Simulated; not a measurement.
Gd, 64 electrons, occupied as [Xe] 4f7 5d1 6s2. All-electron calculation, Dirac Kohn-Sham, SOGGA, spin-unpolarised, spherical densities, finite nucleus; open shells fill j = l - 1/2 first; Fermi nuclear charge, rms radius 5.1569 fm. Program: a radial shooting solver on a logarithmic mesh with Libxc functionals.

Normalised radial functions P(r) = r R(r) (large component), r in bohr:

```
   r/bohr * 4f5/2, o 5d3/2 (the largest magnitude, 1.07, reaches the edge; | marks zero, & curves that meet)
0.0007831                             &
  0.00107                             &
  0.00145                             &
 0.001981                             &
 0.002685                             &
 0.003668                             &
 0.004971                             &
 0.006791                             &
 0.009277                             &
  0.01257                             &
  0.01718                             &
  0.02328                             &
   0.0318                             *o
   0.0431                             *o
  0.05888                             * o
  0.08044                             |* o
    0.109                             | * o
   0.1489                             |   o*
   0.2019                             |  o      *
   0.2758                            o|                *
   0.3737                        o    |                      *
   0.5106                      o      |                          *
   0.6975                          o  |                         *
   0.9453                             |    o               *
    1.291                             |           o  *
     1.75                             |        *      o
    2.391                             |   *          o
    3.241                             | *         o
    4.427                             |*      o
    6.048                             *   o
    8.197                             * o
     11.2                             &
```

4f5/2: eigenvalue -8.778 eV, 0 radial nodes, <r> = 0.862 bohr, 90 % of the charge inside 1.48 bohr. 5d3/2: eigenvalue -2.578 eV, 2 radial nodes at r = 0.256, 0.784 bohr, <r> = 2.80 bohr, 90 % of the charge inside 4.61 bohr.

Time and hardware: the calculation behind this took 0.16 s of wall time on one thread (processor not recorded).
